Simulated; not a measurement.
Reactions of CH₁₀GeN₂Si, SMILES `N[SiH2][CH2][GeH2][NH2]`.

Isolated molecules relaxed with PBE0-D4/def2-TZVP; ΔE leaves out vibrations. CBS: MP2 limit from def2 TZ/QZ plus the TZ coupled-cluster correction, frozen cores. This one scheme is used for every species. Functionals use def2-TZVPP. For Ge, Se outer-core shells are correlated without core-valence functions, which leaves a few kJ/mol of doubt a bond. Scalar relativity is left out up to krypton. Each species was taken in one conformer, which may not be the lowest.

```json
{"reaction": "`N[SiH2][CH2][GeH2][NH2]` + `N[SiH](N)F` → `[NH2][GeH2][NH][SiH](N)F` + `C[SiH2]N`", "ωB97M-V (eV)": "-0.27"}
{"reaction": "`N[SiH2][CH2][GeH2][NH2]` + `BCCl` → `N[SiH2]CCl` + `B[CH2][GeH2][NH2]`", "ωB97M-V (eV)": "-0.04"}
{"reaction": "`N[SiH2][CH2][GeH2][NH2]` + `CC(N)N` → `CC(N)[SiH2]N` + `N[CH2][GeH2][NH2]`", "ωB97M-V (eV)": "0.76"}
{"reaction": "`N[SiH2][CH2][GeH2][NH2]` + `F[SiH]([SiH3])S` → `N[SiH2][SiH](F)S` + `[NH2][GeH2][CH2][SiH3]`", "ωB97M-V (eV)": "0.15"}
{"reaction": "`N[SiH2][CH2][GeH2][NH2]` + `OCBCl` → `[NH2][GeH2][CH2]O` + `N[SiH2]CBCl`", "ωB97M-V (eV)": "0.00"}
{"reaction": "`N[SiH2][CH2][GeH2][NH2]` + H₂Se → `N[SiH2]C[SeH]` + `[NH2][GeH3]`", "ωB97M-V (eV)": "0.52"}
{"reaction": "`N[SiH2][CH2][GeH2][NH2]` + H₂O → `[NH2][GeH2][OH]` + `C[SiH2]N`", "ωB97M-V (eV)": "-0.30"}
{"reaction": "`N[SiH2][CH2][GeH2][NH2]` + `CON` → `CO[SiH2]N` + `N[CH2][GeH2][NH2]`", "ωB97M-V (eV)": "-2.20"}
{"reaction": "`N[SiH2][CH2][GeH2][NH2]` + `[NH2][GeH2][S]CF` → `[NH2][GeH2][S][GeH2][NH2]` + `N[SiH2]CCF`", "ωB97M-V (eV)": "-0.73"}
{"reaction": "`N[SiH2][CH2][GeH2][NH2]` + `FCS` → `[NH2][GeH2][S]CF` + `C[SiH2]N`", "ωB97M-V (eV)": "-0.56"}
```

**Question.** Give the CCSD(T)/CBS values in the same order. (Estimate.)

**Answer.** The calculation gave: -0.25, -0.05, 0.78, 0.16, 0.01, 0.52, -0.24, -2.26, -0.73, -0.54 eV.

Largest T1 diagnostic: 0.013, for `F[SiH]([SiH3])S`.

Wall times of runs on species here (3 to 15 atoms): PBE0-D4/def2-TZVPP single point (27 runs), 0.2 to 7.5 s each on 2 to 4 threads, plus one NVIDIA H100 GPU for 3 of the runs; PBE0-D4/def2-TZVP vibrational analysis (13 runs), 0.8 s to 3.5 min each on 2 threads. They ran on various AMD EPYC, Arm Neoverse and Intel Xeon processors (where recorded). Some hosts and some GPUs were shared, and the program was a development build.
